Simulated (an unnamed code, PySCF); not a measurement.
Reaction R1 + R2 → P1, each structure at its B3LYP-D3(BJ)/def2-TZVP stationary point, reached from a drawn start (curvature not checked).
R1: MoO3 (SMILES [O]=[Mo](=[O])=[O]), charge 0, multiplicity 1.
R2: ClNa (SMILES [Na][Cl]), charge 0, multiplicity 1.
P1, ClMoNaO3 (SMILES [Na+].[O]=[Mo](=[O])([O-])[Cl]) (charge 0, multiplicity 1):
```xyz
6

Mo     0.000    -0.477     0.095
O      1.353     0.629     0.051
O     -1.353     0.629     0.051
O      0.000    -1.361     1.547
Cl     0.000    -1.861    -1.744
Na     0.000     2.440     0.000
```

P less R. No zero-point or thermal terms; no spin–orbit coupling. One arrangement of each flexible species, with no search for the lowest. No counterpoise correction.

Cores are frozen in the correlated methods.

Programs: the unnamed code with Gaussian orbitals; PySCF for the D3/D4 terms. No computed number here is a measurement. Elements past Kr take the def2 small-core potentials, without spin–orbit coupling.

Total energies in hartree:

| structure | PBE/def2-TZVPPD | B3LYP-D3(BJ)/def2-TZVPPD | CCSD(T)/def2-TZVPPD |
|---|---|---|---|
| R1 | -293.896212 | -294.080653 | -293.223766 |
| R2 | -622.270196 | -622.608601 | -621.668754 |
| P1 | -916.297594 | -916.828598 | -915.026022 |

### Question
Work out the reaction energy at each level in kJ/mol (1 hartree = 2625.49964 kJ/mol), and say how far PBE/def2-TZVPPD lies from CCSD(T)/def2-TZVPPD.

### Answer
- PBE/def2-TZVPPD: (-916.297594) − (-293.896212) − (-622.270196) = -0.131186 hartree = -344.4 kJ/mol
- B3LYP-D3(BJ)/def2-TZVPPD: (-916.828598) − (-294.080653) − (-622.608601) = -0.139344 hartree = -365.8 kJ/mol
- CCSD(T)/def2-TZVPPD: (-915.026022) − (-293.223766) − (-621.668754) = -0.133502 hartree = -350.5 kJ/mol
PBE/def2-TZVPPD less CCSD(T)/def2-TZVPPD: 6.1 kJ/mol. CCSD(T)/def2-TZVPPD is the level counted from, the highest shown, and no exact or measured value.
